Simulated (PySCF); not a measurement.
## Exercise with solution: refractive index and permittivity of the vapour

Al2(mu-Br)2(OH)4 (Al₂Br₂H₄O₄), SMILES [Al]([OH])([OH])[Br].[OH][Al]([OH])[Br] (of the two monomers; the molecule is their bridged dimer), neutral, multiplicity 1.

Geometry: ωB97X-D3(BJ)/def2-SVP. The isomer is the one that the SMILES or the coordinates give; other isomers of the formula were not compared. The values are those of a single conformer.

r2SCAN/def2-SVP run with PySCF gives a mean static polarisability of 77.8 bohr³ and a dipole moment of 0.01 D. Take an ideal gas at 298.15 K and 0.1 bar, whether or not the substance is that volatile.

Question: Work out n − 1 in the optical limit and the static ε − 1.

Answer: 
Polarisability volume α' = 77.8 × 0.148185 = 11.53 Å³. Number density N = p/kT = 2.43e-6 Å⁻³.
Dilute limit of Lorentz–Lorenz: n − 1 = 2π N α' = 0.00018.
Orientation term of Debye: μ²/(3kT) = 8.098 Å³ × μ²(D²) = 0.00 Å³.
ε − 1 = 4π N (α' + μ²/3kT) = 0.00035. With no permanent dipole, ε equals n² in this model. Vibrational polarisation and dispersion are left out.
